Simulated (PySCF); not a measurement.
These 2 structures share the formula C11H15N. Level of theory: PBE0-D3(BJ)/def2-SVP geometry optimisation, gas phase in PySCF 2.14.0. One conformer each; no zero-point energy, no entropy. No frequencies were run at this level. Point groups hold within 0.08 Å.

Question: Rank from lowest to highest electronic energy at this level (kJ/mol).
A. `[CH3:1][N:2]1[CH2:3][CH2:4][CH2:5][CH2:6][c:7]2[cH:8][cH:9][cH:10][cH:11][c:12]21` with C1–N2–C3–C4 -133°, N2–C3–C4–C5 -65°, C3–C4–C5–C6 59°, C4–C5–C6–C7 -74°
B. `[cH:1]1[cH:2][cH:3][c:4]([N:5]2[CH2:6][CH2:7][CH2:8][CH2:9][CH2:10]2)[cH:11][cH:12]1` with C3–C4–N5–C6 164°, C4–N5–C6–C7 -150°, N5–C6–C7–C8 -60°, C6–C7–C8–C9 29°, C7–C8–C9–C10 29°

Answer: A (0.0), B (9.8).

Neighbours about 10 kJ/mol apart or less (CN1CCCCc2ccccc21 and c1ccc(N2CCCCC2)cc1) can change places with a better method, another conformer or zero-point energy.

```csv
SMILES,E (Eh),E rel (kJ/mol),dipole (D),point group,"A, B, C (MHz)"
CN1CCCCc2ccccc21,-482.06708,0.0,1.32,C1,"1446, 882.8, 593.7"
c1ccc(N2CCCCC2)cc1,-482.06333,9.8,2.33,–,"2558, 533.7, 464.9"
```

Question: How do the relative energies change in single points at PBE0/pcSseg-1 (no added dispersion term) on the same geometries?

Answer: 
```
            SMILES  PBE0-D3(BJ)/def2-SVP (kJ/mol)  PBE0/pcSseg-1 (kJ/mol)  shift
  CN1CCCCc2ccccc21                            0.0                     0.0    0.0
c1ccc(N2CCCCC2)cc1                            9.8                     9.7   -0.1
```

Each column counts from its own lowest isomer. The order is unchanged; the largest shift is 0.1 kJ/mol.

Question: As an exercise, what shares would exp(−E/RT) give at 298.15 K from these electronic energies alone (no entropy, no degeneracies)?

Answer: RT = 2.479 kJ/mol: CN1CCCCc2ccccc21 98.1 %, c1ccc(N2CCCCC2)cc1 1.9 %.

Wall time of the runs with 27 atoms in the input: PBE0/pcSseg-1 NMR shielding (2 runs), 25 to 44 s each; PBE0-D3(BJ)/def2-SVP geometry optimisation (2 runs), 1.8 to 1.9 min each. They ran on 2 threads of AMD EPYC 7B13 or AMD EPYC 9R45. The times give a sense of scale, and aren't a controlled comparison. The hosts were shared with other jobs.
